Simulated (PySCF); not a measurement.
Choosing a molecule for a target property.

Each SMILES stands for a single optimised conformer of the isolated species, non-relativistic unless stated. Electronic properties by PySCF.

Dipoles, sizes and rotational constants follow the conformer. The torsions of the flexible species, by atom-mapped SMILES:
- `[O:1]=[C:2]([OH:3])[c:4]1[cH:5][cH:6][c:7]([F:8])[cH:9][cH:10]1`: O1–C2–C4–C5 0°, H–O3–C2–O1 0°
- `[O:1]=[C:2]=[P:3][c:4]1[cH:5][cH:6][o:7][cH:8]1`: C2–P3–C4–C5 1°
- `[CH3:1][PH2+:2][C:3]([CH3:4])([CH3:5])[CH3:6]`: C1–P2–C3–C4 180°
- `[CH3:1]/[CH:2]=[CH:3]\[C:4]1=[CH:5][CH2:6][CH:7]=[CH:8]1`: C2–C3–C4–C5 0°
- `[CH3:1][CH2:2][C:3](=[C:4]=[O:5])[O:6][CH3:7]`: C1–C2–C3–C4 97°, C2–C3–O6–C7 179°

Question: Wanted: lowest triplet excitation (Tamm–Dancoff) between 2.4 eV and 3 eV (TDA PBE0/def2-SVPD) and HOMO–LUMO gap below 9 eV (PBE0/def2-SVPD), at GFN2-xTB geometries. Which candidate meets both?
A. `O=C=PC1=COC=C1`
B. `C[PH2+]C(C)(C)C`
C. `C/C=C\C1=CCC=C1`
D. `O=C(O)c1ccc(F)cc1`
E. `C1OCC12COC2`
F. `CCC(=C=O)OC`

Answer: C. Computed values:
| species | lowest triplet excitation (Tamm–Dancoff) | HOMO–LUMO gap |
| --- | --- | --- |
| CCC(=C=O)OC | 1.91 eV | 4.48 eV |
| O=C=PC1=COC=C1 | 2.18 eV | 4.27 eV |
| C/C=C\C1=CCC=C1 | 2.60 eV | 5.04 eV |
| O=C(O)c1ccc(F)cc1 | 3.80 eV | 6.10 eV |
| C1OCC12COC2 | 6.35 eV | 8.06 eV |
| C[PH2+]C(C)(C)C | 7.69 eV | 9.56 eV |

Question: Wanted: electronic spatial extent ⟨r²⟩ about the centre of nuclear charge between 850 bohr² and 1300 bohr² (PBE0/def2-SVPD) and static isotropic polarisability above 83 au (PBE0/def2-SVPD), at GFN2-xTB geometries. Which candidate meets both?
A. `O=C(O)c1ccc(F)cc1`
B. `C/C=C\C1=CCC=C1`
C. `C[PH2+]C(C)(C)C`
D. `CCC(=C=O)OC`
E. `C12(COC1)COC2`

Answer: B. Computed values:
```csv
species,electronic spatial extent ⟨r²⟩ about the centre of nuclear charge,static isotropic polarisability
C12(COC1)COC2,697 bohr²,61.9 au
C[PH2+]C(C)(C)C,836 bohr²,78.5 au
CCC(=C=O)OC,868 bohr²,68.3 au
C/C=C\C1=CCC=C1,1108 bohr²,94.8 au
O=C(O)c1ccc(F)cc1,1567 bohr²,87.6 au
```

Question: Wanted: HOMO energy between -7 eV and -6.2 eV (PBE0/def2-SVPD) and lowest singlet excitation below 4.8 eV (TDDFT PBE0/def2-SVPD), at GFN2-xTB geometries. Which candidate meets both?
A. `C1OCC12COC2`
B. `C[PH2+]C(C)(C)C`
C. `O=C=Pc1ccoc1`
D. `C1=CC(=CC1)/C=C\C`
E. `c1cc(F)ccc1C(=O)O`

Answer: C. Computed values:
```csv
species,HOMO energy,lowest singlet excitation
C[PH2+]C(C)(C)C,-13.85 eV,8.32 eV
c1cc(F)ccc1C(=O)O,-7.73 eV,5.02 eV
C1OCC12COC2,-7.52 eV,6.64 eV
O=C=Pc1ccoc1,-6.32 eV,2.55 eV
C1=CC(=CC1)/C=C\C,-6.02 eV,4.52 eV
```

Cost: 6 timed runs behind this (TDDFT PBE0/def2-SVPD; inputs of 11 to 20 atoms) needed 30 s to 2 min of wall time each (median 46 s), on one thread of Arm Neoverse V1 (where recorded). Some hosts were shared with other jobs, which can slow a run.
